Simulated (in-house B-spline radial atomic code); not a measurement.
Checks on a self-consistent run for Db67+, [He] 2s2 (2p1/2)2 (2p3/2)3 3s2 3p6 3d10 4s2 4p6 4d3. Level of theory: Dirac-Hartree-Fock, average of the jj configuration, Fermi nucleus of rms radius 5.95995 fm; calculated with a radial B-spline atomic code at the basis-set limit.

```tsv
orbital	q	ε (Eh)	<1/r>	<r²>	small-component weight
1s1/2	2	-6127.66645	159.137	0.000175649	0.17489
2s1/2	2	-1346.33042	41.8162	0.00250814	0.04269
2p1/2	2	-1312.53634	41.9535	0.00166249	0.04301
2p3/2	3	-1031.64803	26.6613	0.00281732	0.033975
3s1/2	2	-467.05211	15.1815	0.0158976	0.0154
3p1/2	2	-451.22693	15.1262	0.0139844	0.015391
3p3/2	4	-380.83448	11.1221	0.0193682	0.013007
3d3/2	4	-357.28152	10.9307	0.0141866	0.012675
3d5/2	6	-343.90373	10.2312	0.0155901	0.012087
4s1/2	2	-220.23993	7.05653	0.0633553	0.0068363
4p1/2	2	-212.48794	6.98686	0.0608946	0.0067672
4p3/2	4	-188.67629	5.59542	0.077056	0.0059574
4d3/2	1.2	-178.22212	5.47521	0.0698743	0.0057662
4d5/2	1.8	-173.65543	5.22284	0.0741832	0.0055707
```

Electron-electron repulsion V_ee = 5275.8100 hartree.

Q: What total energy follows from the eigenvalues?

A: The eigenvalues count the repulsion twice, so E = Σqε - V_ee = -29667.062 - 5275.810 = -34942.872 hartree; the run printed -34942.872.

Q: Does the Dirac virial theorem hold?

A: For a point nucleus E = -2c²Σq·w, with w the small-component weight. Here Σq·w = 0.92793 and c = 137.0360, so the ratio E/(-2c²Σq·w) is 1.002641; the finite nucleus accounts for the departure from 1.

Q: What diamagnetic shielding (Lamb formula) and susceptibility (Langevin formula) do the radii give?

A: σ = (α²/3)Σq<1/r> = 842.451/(3·137.036²) = 14954 ppm, and χ = -0.79199×10⁻⁶·Σq<r²> = -0.8544×10⁻⁶ cm³/mol with Σq<r²> = 1.0788 bohr². Both are non-relativistic formulas without the paramagnetism of open shells; for so heavy an element the full relativistic shielding is larger by tens of per cent and can be twice as large.

Time and hardware: the run behind this took 0.53 s of wall time on one thread (processor not recorded).
